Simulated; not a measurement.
Consider the cleavage of the Si–Ge bond: `[OH][GeH]([OH])[SiH3]` + `O[CH2][AlH][Cl]` → `[SiH3]O[CH2][AlH][Cl]` + `[OH][GeH2][OH]`.

Isolated molecules relaxed with PBE0-D4/def2-TZVP; ΔE leaves out vibrations. CBS: MP2 limit from def2 TZ/QZ plus the TZ coupled-cluster correction, frozen cores. DFT in def2-TZVPP. For Ge outer-core shells are correlated without core-valence functions, which leaves a few kJ/mol of doubt a bond. Scalar relativity is left out up to krypton. Each species was taken in one conformer, which may not be the lowest.

`[OH][GeH]([OH])[SiH3]`:

Z-matrix (Å, degrees):
```
Ge
O 1 1.783
Si 1 2.396 2 109.8
O 1 1.783 2 110.3 3 -121.2
H 1 1.531 2 104.3 3 127.4
H 2 0.959 1 113.6 3 44.5
H 3 1.490 1 108.2 2 -60.2
H 3 1.485 1 110.5 2 -179.4
H 3 1.486 1 110.5 2 58.9
H 4 0.959 1 113.6 2 75.7
```

`O[CH2][AlH][Cl]`:

```xyz
8

O     1.083    0.632    1.136
C    -0.124   -0.065    0.861
Al   -0.491   -0.397   -1.038
Cl    0.844    0.613   -2.319
H     1.401    1.050    0.332
H    -0.980    0.468    1.306
H    -0.091   -1.028    1.389
H    -1.642   -1.272   -1.668
```

`[SiH3]O[CH2][AlH][Cl]`:

```xyz
11

Si   -1.109    0.721    0.890
O    -1.360   -0.403   -0.259
C    -0.236   -0.579   -1.160
Al    1.425   -0.572   -0.052
Cl    2.974    0.769   -0.565
H    -1.204    2.126    0.426
H     0.364    0.543    1.285
H    -1.955    0.469    2.075
H    -0.389   -1.535   -1.668
H    -0.261    0.198   -1.933
H     1.751   -1.737    0.963
```

`[OH][GeH2][OH]`:

Cartesian coordinates in Å:
```
O -1.537 -0.078 0.272
Ge 0.219 0.129 0.427
O 1.083 -1.009 -0.624
H -1.928 0.487 -0.397
H 0.581 1.576 0.035
H 0.585 -0.294 1.846
H 0.997 -0.811 -1.558
```

```csv
level,ΔE (kcal/mol)
PBE0-D4,-17.4
ωB97M-V,-20.8
PBE,-14.9
r2SCAN,-19.6
PBE0,-16.9
SCS-MP2/def2-TZVPP,-23.0
CCSD/def2-TZVPP,-21.2
HF/def2-QZVPP,-23.8
```

(1) What does CCSD(T)/CBS give? (Estimate.)

Largest T1 diagnostic among the species: 0.013.

Results:

(1) Computed: -20.5 kcal/mol. The listed levels differ from it by 3.1, -0.3, 5.6, 0.9, 3.6, -2.5, -0.7, -3.3 kcal/mol.

From PBE to PBE0 (25 % exact exchange), in def2-TZVPP and without D4, ΔE moves by −2.0 kcal/mol. The D4 term adds −0.9 kcal/mol with B3LYP and −0.5 kcal/mol with PBE0; it sums over pairs of atoms, weighted by their polarisabilities, and B3LYP, whose exchange is more repulsive, gets the larger term. In def2-TZVPP, CCSD(T) changes the Hartree–Fock value by +2.3 kcal/mol (the triples alone add +0.2 kcal/mol) and MP2 changes it by +0.7 kcal/mol.

B3LYP here is the variant with VWN-RPA as its local correlation; programs differ in this.

CCSD(T)/CBS has its own doubt, a few kJ/mol and more with outer-core shells, so smaller differences from it don't rank the levels.

Wall-clock times of runs on species here (7 to 11 atoms): PBE0-D4/def2-TZVPP single point (4 runs), 0.8 to 3.3 s each; B97M-V/def2-TZVPP single point (3 runs), 2.3 to 7 s each; wB97M-V/def2-TZVPP single point (4 runs), 2.9 to 12 s each; PBE0-D4/def2-TZVP relaxation (4 runs), 13 to 46 s each; CCSD(T)/def2-TZVPP single point (4 runs), 15 s to 2.3 min each; PBE0-D4/def2-TZVP vibrational analysis (3 runs), 27 to 94 s each. They ran on 2 to 4 threads of various Arm Neoverse and Intel Xeon processors (where recorded). Some hosts were shared with other jobs. The program was a development build.
